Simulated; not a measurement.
trans-[Mn(H2O)2(ox)2]- (C₄H₄MnO₁₀⁻). The state is a quintet with charge -1. Geometry PBE-D4/def2-SVP.

```xyz
19

C    -0.0850   -1.0351    2.5742
C     0.8658   -1.9752    1.7499
C     0.0981    1.0356   -2.5596
C    -0.8544    1.9749   -1.7362
Mn   -0.0124   -0.0128    0.0009
O     1.9085    1.1780    0.7956
O    -1.9389   -1.1792   -0.8288
O    -0.4867    0.0123    1.8624
O    -0.3755   -1.2505    3.7374
O     1.3778   -2.9732    2.2250
O     1.0591   -1.5262    0.5141
O     0.4712   -0.0308   -1.8600
O     0.4164    1.2690   -3.7119
O    -1.3440    2.9879   -2.2028
O    -1.0767    1.5083   -0.5116
H     2.3278    0.2905    0.8249
H     1.4306    1.2151    1.6520
H    -1.4423   -1.2060   -1.6751
H    -2.3396   -0.2827   -0.8503
```

Single mean-field runs in def2-TZVP are fitted with def2-universal-jkfit. At HF/STO-3G the charge -1 quintet is spin-contaminated (final ⟨S²⟩ up to 6.88, 6.00 for a pure state). Another isomer (quintet) lies 0.39 eV lower at PBE0-D4/def2-TZVP; other spin states weren't run for this one.

(1) Estimate the α-spin orbital energies around the gap (eV) with HF/STO-3G, PBE-D4/def2-SVP, PBE-D4/def2-TZVP, PBE0-D4/def2-SVP, PBE0-D4/def2-TZVP.

## Answers

(1) 
```json
{"orbital": "HOMO−9", "HF/STO-3G": "-5.87", "PBE-D4/def2-SVP": "-4.04", "PBE-D4/def2-TZVP": "-4.46", "PBE0-D4/def2-SVP": "-6.12", "PBE0-D4/def2-TZVP": "-6.42"}
{"orbital": "HOMO−8", "HF/STO-3G": "-5.70", "PBE-D4/def2-SVP": "-3.86", "PBE-D4/def2-TZVP": "-4.22", "PBE0-D4/def2-SVP": "-5.78", "PBE0-D4/def2-TZVP": "-6.07"}
{"orbital": "HOMO−7", "HF/STO-3G": "-5.36", "PBE-D4/def2-SVP": "-3.78", "PBE-D4/def2-TZVP": "-4.19", "PBE0-D4/def2-SVP": "-5.44", "PBE0-D4/def2-TZVP": "-5.70"}
{"orbital": "HOMO−6", "HF/STO-3G": "-4.81", "PBE-D4/def2-SVP": "-3.48", "PBE-D4/def2-TZVP": "-3.88", "PBE0-D4/def2-SVP": "-5.42", "PBE0-D4/def2-TZVP": "-5.68"}
{"orbital": "HOMO−5", "HF/STO-3G": "-4.61", "PBE-D4/def2-SVP": "-2.98", "PBE-D4/def2-TZVP": "-3.34", "PBE0-D4/def2-SVP": "-5.25", "PBE0-D4/def2-TZVP": "-5.51"}
{"orbital": "HOMO−4", "HF/STO-3G": "-4.35", "PBE-D4/def2-SVP": "-2.96", "PBE-D4/def2-TZVP": "-3.30", "PBE0-D4/def2-SVP": "-5.12", "PBE0-D4/def2-TZVP": "-5.37"}
{"orbital": "HOMO−3", "HF/STO-3G": "-3.57", "PBE-D4/def2-SVP": "-2.80", "PBE-D4/def2-TZVP": "-3.22", "PBE0-D4/def2-SVP": "-4.95", "PBE0-D4/def2-TZVP": "-5.18"}
{"orbital": "HOMO−2", "HF/STO-3G": "-3.12", "PBE-D4/def2-SVP": "-2.32", "PBE-D4/def2-TZVP": "-2.72", "PBE0-D4/def2-SVP": "-4.60", "PBE0-D4/def2-TZVP": "-4.90"}
{"orbital": "HOMO−1", "HF/STO-3G": "-2.90", "PBE-D4/def2-SVP": "-2.27", "PBE-D4/def2-TZVP": "-2.72", "PBE0-D4/def2-SVP": "-4.04", "PBE0-D4/def2-TZVP": "-4.33"}
{"orbital": "HOMO", "HF/STO-3G": "-2.77", "PBE-D4/def2-SVP": "-2.02", "PBE-D4/def2-TZVP": "-2.39", "PBE0-D4/def2-SVP": "-4.03", "PBE0-D4/def2-TZVP": "-4.31"}
{"orbital": "LUMO", "HF/STO-3G": "11.80", "PBE-D4/def2-SVP": "0.00", "PBE-D4/def2-TZVP": "-0.32", "PBE0-D4/def2-SVP": "0.13", "PBE0-D4/def2-TZVP": "0.06"}
{"orbital": "LUMO+1", "HF/STO-3G": "12.09", "PBE-D4/def2-SVP": "1.21", "PBE-D4/def2-TZVP": "0.75", "PBE0-D4/def2-SVP": "2.04", "PBE0-D4/def2-TZVP": "1.69"}
{"orbital": "LUMO+2", "HF/STO-3G": "12.30", "PBE-D4/def2-SVP": "1.34", "PBE-D4/def2-TZVP": "0.89", "PBE0-D4/def2-SVP": "2.17", "PBE0-D4/def2-TZVP": "1.83"}
{"orbital": "LUMO+3", "HF/STO-3G": "14.94", "PBE-D4/def2-SVP": "2.55", "PBE-D4/def2-TZVP": "2.11", "PBE0-D4/def2-SVP": "3.24", "PBE0-D4/def2-TZVP": "2.84"}
{"orbital": "LUMO+4", "HF/STO-3G": "15.05", "PBE-D4/def2-SVP": "3.49", "PBE-D4/def2-TZVP": "2.78", "PBE0-D4/def2-SVP": "4.39", "PBE0-D4/def2-TZVP": "3.64"}
{"orbital": "LUMO+5", "HF/STO-3G": "16.16", "PBE-D4/def2-SVP": "4.70", "PBE-D4/def2-TZVP": "4.23", "PBE0-D4/def2-SVP": "5.92", "PBE0-D4/def2-TZVP": "5.13"}
{"orbital": "β HOMO", "HF/STO-3G": "-2.93", "PBE-D4/def2-SVP": "-2.26", "PBE-D4/def2-TZVP": "-2.71", "PBE0-D4/def2-SVP": "-4.03", "PBE0-D4/def2-TZVP": "-4.32"}
{"orbital": "β LUMO", "HF/STO-3G": "11.91", "PBE-D4/def2-SVP": "0.03", "PBE-D4/def2-TZVP": "-0.30", "PBE0-D4/def2-SVP": "1.30", "PBE0-D4/def2-TZVP": "1.12"}
```

Time and hardware: 5 timed runs behind this (inputs of 19 atoms) needed 1.5 to 7.5 s of wall time each (median 3.3 s), on one NVIDIA H100 GPU, with 2 threads of AMD EPYC 7R13. For example: PBE-D4/def2-SVP single point, 2.6 s; PBE0-D4/def2-SVP single point, 3.3 s; PBE-D4/def2-TZVP single point, 7 s; PBE0-D4/def2-TZVP single point, 7.5 s. Launch command: `dft run in.yaml --threads 2 --pin off --events-out ev --progress --plain --max-ram 22528MiB --backend cuda --devices 0, --max-vram 18GiB`. Each time covers all that its run computed. The hosts and some GPUs were shared, so the times are rough. The program was a development build.
